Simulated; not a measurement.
One change: `C[Se]B(F)F` becomes `CSB(F)F`.

PBE0-D4/def2-TZVP geometries, multiplicity 1. Each molecule was computed in one conformer, which needn't be the lowest.

Scalar relativity is left out up to krypton.

```csv
property,`C[Se]B(F)F`
HOMO energy (B3LYP/def2-TZVPP) / eV,-7.06
HOMO energy (PBE0/def2-TZVPP) / eV,-7.29
HOMO–LUMO gap (B3LYP/def2-TZVPP) / eV,6.78
HOMO–LUMO gap (ωB97M-V/def2-TZVPP) / eV,11.16
LUMO energy (PBE0/def2-TZVPP) / eV,0.00
HOMO energy (PBE/def2-TZVPP) / eV,-6.13
```

(1) What does the change do to each property? (An estimate is asked.)

Answers

(1) The program gave:
```tsv
property	`CSB(F)F`	shift
HOMO energy (B3LYP/def2-TZVPP) / eV	-7.50	-0.44
HOMO energy (PBE0/def2-TZVPP) / eV	-7.74	-0.45
HOMO–LUMO gap (B3LYP/def2-TZVPP) / eV	7.48	0.70
HOMO–LUMO gap (ωB97M-V/def2-TZVPP) / eV	11.87	0.71
LUMO energy (PBE0/def2-TZVPP) / eV	0.23	0.23
HOMO energy (PBE/def2-TZVPP) / eV	-6.49	-0.36
```

With PBE0 the HOMO falls by 0.45 eV and the LUMO rises by 0.23 eV, so the gap widens by about 0.68 eV. PBE moves the HOMO by -0.36 eV and ωB97M-V by -0.48 eV.

B3LYP here is the variant with VWN-RPA as its local correlation; programs differ in this.

Spin–orbit coupling is left out; it splits and shifts lone-pair levels of the heavy atoms by tenths of an eV.

Positive LUMOs are unbound, so they and the gaps depend on the basis.

Wall-clock times of runs on species here (8 atoms): PBE0-D4/def2-TZVPP single point (2 runs), 2.3 to 3.3 s each on 2 to 4 threads; PBE0-D4/def2-TZVP vibrational analysis (2 runs), 29 s to 1.8 min each on 2 to 4 threads, plus one NVIDIA H100 GPU for one of the runs. They ran on AMD EPYC 7R13 or Arm Neoverse V1. The hosts and some GPUs were shared, and the program was a development build.
